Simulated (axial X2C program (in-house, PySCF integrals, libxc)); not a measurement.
**Levels of NaFr⁺ by electron attachment to NaFr²⁺ (EOM-EA-CCSD)**

Computed with an in-house all-electron X2C program for linear molecules (integrals from PySCF): two-component X2C with atomic mean-field Coulomb and Gaunt terms, Gaussian nuclei, basis Fr dyall-acv3z, Na dyall-acv3z with contracted cores.

R = 4.679 Å (1.045 times 4.478 Å, the PBE0 minimum at charge 1 for the lowest determinant).

Levels of NaFr⁺ obtained by attaching an electron to NaFr²⁺:

```
  Ω  binding energy (eV)  above lowest (cm⁻¹)                  attached spinor  one-particle weight
1/2                8.427                    0  56% Na sσ, 15% Fr sσ, 11% Fr pσ                 0.99
1/2                6.585                14858  41% Fr sσ, 27% Na pσ, 21% Na sσ                 0.99
1/2                6.128                18542  57% Na pπ, 20% Fr dπ, 16% Fr pπ                 0.99
3/2                6.083                18907  60% Na pπ, 20% Fr dπ, 12% Fr pπ                 0.99
1/2                5.512                23510  36% Na pσ, 20% Fr sσ, 20% Fr dσ                 0.99
1/2                4.686                30176  42% Fr pπ, 21% Na pπ, 12% Fr pσ                 0.99
```

What is the splitting of the first π pair in the table, and is it regular or inverted?

E(3/2) − E(1/2) = 18907 − 18542 = 365 cm⁻¹ at EOM-EA-CCSD: regular, Ω = 1/2 lower. Splittings at this level can be off by ten to twenty per cent.

This point took 14 s on 1 thread of Arm Neoverse V2 (shared host).

Reference electrons by ω block (each with its −ω partner): 1/2: 28, 3/2: 14, 5/2: 5, 7/2: 1. 16 electrons of NaFr²⁺ correlated (inner shells frozen), 88 natural virtual spinors (a truncated set); levels can be off by some tenths of an eV. Roots sought by Ω: (1/2: 5, 3/2: 4, 5/2: 2, 7/2: 1); rows need 60 % one-particle weight and stop where some Ω has no more roots. Missing are any skipped roots, higher Ω and states of a further excitation; these come out far too high here and may in truth be low or lowest. T1 of the reference 0.003 (Lee–Taylor). The reference was not checked to be the lowest state of its species. Number of frozen shells: Fr 5 s, 4 p, 3 d, 1 f; Na 1 s.
